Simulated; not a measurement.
System: CF (charge +1, singlet). 
Geometry from a B3LYP-D3(BJ)/def2-TZVP optimisation:
```
C
F 1 1.1559
```
Charge +1, spin multiplicity 1.

Computed values are from the program. Cores are frozen in MP2, double hybrids, RPA and coupled cluster. Open shells: UHF or UKS. Spin-orbit coupling is left out. Non-relativistic. CBS marks a two-point X^-3 extrapolation of the correlation energy; Hartree-Fock from the larger set (for Q and 5 zeta extrapolated as (X+1)exp(-9√X)).

The total energy is -137.3361 Eh at CCSD(T)/CBS(cc-pVQZ,cc-pV5Z), the zero-point energy comes out as 10.7 kJ/mol at B3LYP-D3(BJ)/def2-TZVP, harmonic and the highest harmonic wavenumber is 1788 cm⁻¹ at B3LYP-D3(BJ)/def2-TZVP. The entropy, 298 K, 1 atm is 47.7 cal/(mol K), RRHO at B3LYP-D3(BJ)/def2-TZVP and the T1 diagnostic comes out as 0.020 at CCSD/cc-pV5Z.
